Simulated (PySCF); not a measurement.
Positional isomers: pyridine boryl. All species are isolated molecules in the gas phase. One relaxed conformer stands for each flexible species; it need not be the lowest. Strings in code marks are SMILES.

The HOMO from two functionals at the same geometries (B3LYP-D3(BJ)/def2-SVP), both in PySCF: PBE-D3(BJ)/def2-TZVP and M06-2X/def2-TZVP. 

```json
[
 {"species": "`Bc1ccccn1`", "M06-2X/def2-TZVP (eV)": "-8.78"},
 {"species": "`n1cccc(B)c1`", "M06-2X/def2-TZVP (eV)": "-8.97"},
 {"species": "`c1nccc(c1)B`", "M06-2X/def2-TZVP (eV)": "-8.88"}
]
```

Question: What does PBE-D3(BJ)/def2-TZVP give for each?

Answer: 
- `Bc1ccccn1`: -5.83
- `n1cccc(B)c1`: -6.06
- `c1nccc(c1)B`: -6.09
Over these rows, drawn at random from the members with no instability flagged (it was tested for open shells, ions and some series alone), PBE minus M06-2X: mean +2.89 eV, from +2.79 eV to +2.95 eV.
